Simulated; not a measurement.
# Nudged elastic band run: ClGeH7Si3

input.yaml

```yaml
crystal:
  periodic: [false, false, false]
  atoms:
    - { symbol: Si, position_ang: [-2.080178, -0.154894, 0.500221] }
    - { symbol: Si, position_ang: [0.143959, 0.307813, 1.026677] }
    - { symbol: Ge, position_ang: [1.60218, -1.143527, -0.228751] }
    - { symbol: Si, position_ang: [1.237514, 1.112321, -0.864577] }
    - { symbol: Cl, position_ang: [0.066191, 1.570195, -2.51788] }
    - { symbol: H, position_ang: [-2.905219, 1.091147, 0.520918] }
    - { symbol: H, position_ang: [-2.101089, -0.742582, -0.873448] }
    - { symbol: H, position_ang: [-2.659519, -1.140668, 1.462876] }
    - { symbol: H, position_ang: [0.458222, 0.793826, 2.403554] }
    - { symbol: H, position_ang: [2.991399, -1.483497, 0.32832] }
    - { symbol: H, position_ang: [0.932159, -2.31551, -0.954091] }
    - { symbol: H, position_ang: [2.39138, 2.050175, -0.76982] }
basis:
  gaussian: { orbitals: def2-SVP }
hamiltonian:
  xc: pbe0
  dispersion: d4
neb:
  order_check: false
  images: 5
  f_tol: 0.05
  max_iterations: 60
  initial_path: linear
  final_atoms:
    - { symbol: Si, position_ang: [-2.09077192, -0.0725168, 0.47558225] }
    - { symbol: Si, position_ang: [0.12476218, 0.46479119, 0.96531371] }
    - { symbol: Ge, position_ang: [1.59437856, -1.17144879, -0.01988479] }
    - { symbol: Si, position_ang: [1.26812836, 0.96359169, -1.00101903] }
    - { symbol: Cl, position_ang: [0.14536214, 1.18047389, -2.73531936] }
    - { symbol: H, position_ang: [-2.67833689, -0.9283273, 1.55176875] }
    - { symbol: H, position_ang: [-2.92265037, 1.15989735, 0.3229632] }
    - { symbol: H, position_ang: [-2.08888483, -0.83375864, -0.80984674] }
    - { symbol: H, position_ang: [0.41150493, 1.15594924, 2.25795387] }
    - { symbol: H, position_ang: [2.9673182, -1.4415022, 0.61206061] }
    - { symbol: H, position_ang: [0.91901021, -2.43136211, -0.57297444] }
    - { symbol: H, position_ang: [2.42717844, 1.89901148, -1.01259903] }
```

Command:

```bash
$ dft run input.yaml --threads 2 --pin off --max-ram 3072MiB --backend cpu --events-out ev --progress --plain --runs-dir out
```

Output, in part (warnings, iteration lines, the closing report on the highest movable image, with atoms numbered from 0):

```
NEB end point (image 0): max|allowed force component| = 1.334e-2 eV/Å (the criterion of neb.relax_end_points is 1.000e-2)
NEB end point (image 6): max|allowed force component| = 1.182e-2 eV/Å (the criterion of neb.relax_end_points is 1.000e-2)
NEB iter   1: max|band force component| = 5.932e1 eV/Å  barrier→ = 23.2670 eV  barrier← = 23.2671 eV  Δτ_max = 0.2000 Å  (183 SCF iters)
NEB iter   2: max|band force component| = 1.816e1 eV/Å  barrier→ = 6.4304 eV  barrier← = 6.4305 eV  Δτ_max = 0.1994 Å  (144 SCF iters)
NEB iter   3: max|band force component| = 8.076e0 eV/Å  barrier→ = 2.6548 eV  barrier← = 2.6549 eV  Δτ_max = 0.1995 Å  (134 SCF iters)
NEB iter   4: max|band force component| = 2.535e0 eV/Å  barrier→ = 0.6708 eV  barrier← = 0.6709 eV  Δτ_max = 0.1970 Å  (138 SCF iters)
NEB iter   5: max|band force component| = 6.203e-1 eV/Å  barrier→ = 0.1345 eV  barrier← = 0.1345 eV  Δτ_max = 0.1051 Å  (136 SCF iters)
NEB iter   6: max|band force component| = 1.259e-1 eV/Å  barrier→ = 0.0565 eV  barrier← = 0.0566 eV  CI = image 3  Δτ_max = 0.0110 Å  (125 SCF iters)
NEB iter   7: max|band force component| = 3.652e-2 eV/Å  barrier→ = 0.0546 eV  barrier← = 0.0547 eV  CI = image 3  Δτ_max = 0.0000 Å  (249 SCF iters)
Total energy: -92748.92582941 eV, -3408.4601567508 hartree
Atom 0 at    -2.142913     0.089295     0.375227 Å, force     0.029884    -0.029067    -0.036454 eV/Å
Atom 1 at     0.101507     0.512819     0.903526 Å, force    -0.013687     0.000800     0.004387 eV/Å
Atom 2 at     1.544549    -1.262683     0.149964 Å, force     0.007883     0.001061    -0.006499 eV/Å
Atom 3 at     1.395830     0.797116    -1.013444 Å, force     0.013159     0.006015    -0.006564 eV/Å
Atom 4 at     0.407929     0.919364    -2.835844 Å, force     0.002051    -0.005304     0.014212 eV/Å
Atom 5 at    -3.029092     0.779413     1.358109 Å, force    -0.026339     0.022768     0.031591 eV/Å
Atom 6 at    -2.439080     0.596814    -0.997849 Å, force     0.001062    -0.004152     0.008561 eV/Å
Atom 7 at    -2.416599    -1.379973     0.419171 Å, force     0.000870     0.016029    -0.000242 eV/Å
Atom 8 at     0.366901     1.292178     2.150876 Å, force     0.000912    -0.008650    -0.010835 eV/Å
Atom 9 at     2.857433    -1.552140     0.889639 Å, force    -0.004874    -0.003396     0.006637 eV/Å
Atom 10 at     0.831123    -2.523129    -0.352946 Å, force     0.000407     0.002382    -0.000939 eV/Å
Atom 11 at     2.599412     1.675724    -1.012429 Å, force    -0.011328     0.001515    -0.003856 eV/Å
Dipole moment:     0.081238    -0.046504     0.256021 e Å
```

The forces met the threshold. Another band between the same ends (5 images) ends at a top of the same energy, where a vibrational analysis finds 1 clearly imaginary mode.

Final band (atoms are numbered from 1 in the order of the input):

```csv
image,path coordinate (Å),energy (eV),dihedral H6–Si1–Si2–Ge3 (°)
0,0.00,0.000,-145
1,0.80,0.012,-166
2,1.60,0.041,173
3,2.40,0.055,153
4,3.20,0.041,133
5,4.00,0.012,112
6,4.80,0.000,92
```

The run took 3.5 min on 2 threads of Intel(R) Xeon(R) Platinum 8488C (Sapphire Rapids), on a shared host, peak memory 0.43 GiB.
